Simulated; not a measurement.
Numerical settings for the berkelium ion Bk3+, [Rn] 5f8. All-electron calculation, scalar-relativistic Kohn-Sham, PBE, spin-polarised, spherical densities, finite nucleus; open shells are filled with parallel spins first (spin-orbit coupling, left out, can overturn this in heavy ions); Fermi nuclear charge, rms radius 5.82 fm (estimated from 0.836 A^(1/3) + 0.57 fm). Program: a radial shooting solver on a logarithmic mesh with Libxc functionals. The defaults (mesh step 0.008 in ln r, mesh end at 40 bohr or more with all orbitals vanishing there, Anderson mixing 0.5 over 9 steps, residual threshold near 1e-9 with the energy settled to 1e-9 hartree or 1e-11 of itself, here a cap of 56 iterations) give E = -32046.725 hartree and 5f at -29.663 eV in 15 iterations. Run on one thread of a shared host, so times are rough (Intel(R) Xeon(R) Platinum 8488C): 0.61 s of CPU time, 0.61 s wall, 15 iterations on 2259 mesh points. Changes against that run (0 stands for a change within the tolerance of the run):

\begin{tabular}{lrrrrr}
setting & iterations & converged & E (mhartree) & e(5f) (meV) & CPU (s) \\ \hline
mesh step in ln r 0.08 & 2 & no & diverged & - & 0.05 \\
mesh step in ln r 0.05 & 15 & yes & +0.447 & -0.102 & 0.14 \\
mesh step in ln r 0.02 & 15 & yes & +0.00215 & 0 & 0.29 \\
mesh end (bohr) 20 & 15 & yes & 0 & 0 & 0.65 \\
mesh end (bohr) 12 & 15 & yes & 0 & 0 & 0.65 \\
residual threshold 1e-05 & 12 & yes & 0 & +0.481 & 0.57 \\
residual threshold 0.1 & 11 & yes & 0 & +1.12 & 0.48 \\
mixing 1 & 14 & yes & 0 & 0 & 0.53 \\
linear mixing, mixing 0.05 & 56 & no & -177 & -945 & 2 \\
linear mixing, mixing 1 & 56 & no & +2.47e+05 & +2.19e+04 & 5 \\
mixing history 20 & 21 & yes & 0 & 0 & 0.69 \\
iteration cap 8 & 8 & no & +0.0301 & -31.8 & 0.38 \\
\end{tabular}

No run marked as converged misses the energy by more than 1 mhartree. A mesh that ends early acts as a hard wall.
